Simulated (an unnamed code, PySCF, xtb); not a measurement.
Noncovalent pair: HF (SMILES F) (first 2 atoms) with C3H6O (SMILES CC(C)=O); geometry from B3LYP-D3(BJ)/def2-TZVP.
(charge 0, multiplicity 1):
| atom | x (Å) | y (Å) | z (Å) |
|---|---|---|---|
| F | 0.5477 | -0.2664 | 0.3699 |
| H | -0.0277 | -0.2993 | 1.1296 |
| C | 1.3221 | 0.0352 | 3.5542 |
| C | -0.1622 | -0.2076 | 3.5815 |
| C | -0.8264 | -0.2789 | 4.9288 |
| O | -0.8164 | -0.3404 | 2.5616 |
| H | 1.5133 | 1.0649 | 3.8705 |
| H | 1.8285 | -0.6143 | 4.2708 |
| H | 1.7240 | -0.1113 | 2.5548 |
| H | -1.9077 | -0.2961 | 4.8191 |
| H | -0.4988 | -1.1887 | 5.4398 |
| H | -0.5201 | 0.5624 | 5.5539 |

Monomers are frozen at their geometry in the pair; levels with a basis set take the counterpoise correction.

Rows in 6-31G* carry no dispersion term and start afresh at each structure (6-31G* with six Cartesian d functions).

Run with the unnamed code (Gaussian basis) for Hartree–Fock, density functionals and correlated methods; PySCF for 6-31G* rows, the dispersion terms; xtb for the GFN methods. Values without a source in brackets are computed.

```json
[
 {"level": "GFN2-xTB", "interaction energy (kcal/mol)": "-12.13"},
 {"level": "HF/6-31G*", "interaction energy (kcal/mol)": "-8.66"},
 {"level": "HF/aug-cc-pVTZ", "interaction energy (kcal/mol)": "-9.85"},
 {"level": "PBE/def2-TZVPPD", "interaction energy (kcal/mol)": "-11.68"},
 {"level": "r2SCAN/def2-TZVPPD", "interaction energy (kcal/mol)": "-12.57"},
 {"level": "B97M-V/def2-TZVPPD", "interaction energy (kcal/mol)": "-11.89"},
 {"level": "B3LYP/def2-TZVPPD", "interaction energy (kcal/mol)": "___"},
 {"level": "BHLYP-D3(BJ)/def2-TZVPPD", "interaction energy (kcal/mol)": "-13.11"},
 {"level": "CAM-B3LYP-D3(BJ)/def2-TZVPPD", "interaction energy (kcal/mol)": "-13.14"}
]
```

Task: Fill in the missing entries.

Result: 
- B3LYP/def2-TZVPPD, interaction energy (kcal/mol): -11.15

The unnamed code is an electronic-structure program.
